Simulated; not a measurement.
Input file for the program: U-CCSD(T)/cc-pVDZ on GaH5O (SMILES O.[GaH3]), a point of a bond scan (R = 2.125 Å). The run froze 15 orbitals, filled d shells among them.

Input:
```yaml
crystal:
  periodic: [false, false, false]
  atoms:
    - {symbol: Ga, position_ang: [-0.45035278, 0.23176608, -0.07145604]}
    - {symbol: H, position_ang: [-0.72579043, 0.87593100, 1.93508451]}
    - {symbol: H, position_ang: [0.14123042, 1.26273649, -1.11585189]}
    - {symbol: H, position_ang: [-1.22397120, -1.02507863, -0.61947991]}
    - {symbol: O, position_ang: [1.46732448, -0.83528233, 0.30113237]}
    - {symbol: H, position_ang: [2.14119753, -0.23298389, 0.63996426]}
    - {symbol: H, position_ang: [1.81826432, -1.21608917, -0.51342440]}
basis:
  gaussian:
    orbitals: cc-pVDZ
correlation: {method: ccsd_t, electrons: outside_noble_gas}
scf: {omitted_lower_state_checks: [cluster_reference]}
magnetization: {spin_polarized: true, initial_magnetization: 0}
```

Problem. Give the final energy of this run.

Solution. -2001.2631 hartree (reference determinant -2000.9373, T1 diagnostic 0.011).
